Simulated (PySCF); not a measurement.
**Unknown compound**

The spectra below were simulated for a compound C$_{5}$H$_{9}$NSi.

$^{1}$H NMR (300 MHz, computed): δ 4.70 (m, 1H), 4.68 (m, 1H), 2.74 (m, 1H), 2.21 (d, 2H), 1.82 (m, 2H), 1.15 (m, 2H).

$^{13}$C{$^{1}$H} NMR (computed): δ 123.3 (C), 34.1 (CH), 29.1 (CH2), 17.6 (CH2, 2C).

Equivalent nuclei averaged, one computed conformer, isolated molecule, non-relativistic. NMR shieldings at PBE0/pcSseg-1/GIAO; geometry from GFN2-xTB; PySCF 2.14.

δ = σ(ref) − σ, references computed at the same level: $^{1}$H (σref 31.72) and $^{13}$C (σref 186.93) against TMS.

**Question.** Which candidate is it?
A. N#CC/C=C/C[SiH3]
B. C=C(C#N)[C@H](C)[SiH3]
C. C=C[Si@H](N)C1C=C1
D. N#CCC1C[SiH2]C1

**Answer.** D. 

1. The formula gives 3 degrees of unsaturation (1 ring in the answer).
2. 4 carbon signals for 5 carbons: some carbons are equivalent by symmetry or fast rotation.
3. Carbon types of the structure: 1 × C, 1 × CH, 3 × CH2, leaving 2 H on heteroatoms.
4. δC 123.3: nitrile carbon; typical of a nitrile.
5. δC 34.1: sp3 CH in a ring; a saturated carbon with 3 carbon neighbours and no heteroatom attached.
6. δC 29.1: sp3 CH2 α to a nitrile; saturated and bonded to C and H only.
7. δH 2.74: hydrogen on an sp3 CH in a ring.
8. δH 2.21: hydrogen on an sp3 CH2 α to a nitrile.

The others: N#CC/C=C/C[SiH3] would give 5 carbon signals, not 4; C=C[Si@H](N)C1C=C1 would give 5 carbon signals, not 4; C=C(C#N)[C@H](C)[SiH3] would give 5 carbon signals, not 4.

Shifts are as computed. Against solution values, carbons near 30 ppm lie about +3 ppm off and those near 130 ppm about +5 ppm. Of 1211 compounds with measured shifts, 218 miss one by over three times the rms of a fit or turn the order of signals round; such compounds aren't used in these exercises. No couplings were computed; multiplicities are counted from neighbouring protons, with m where these are inequivalent, close in shift, in a saturated or five-membered ring or joined by F or P, and br s for small geminal =CH2 splittings.

Cost: 4 timed runs behind this (PBE0/pcSseg-1 NMR shielding; inputs of 16 atoms) needed 17 to 42 s of wall time each, on one thread of various AMD EPYC and Arm Neoverse processors (where recorded). Some hosts were shared with other jobs, which can slow a run.
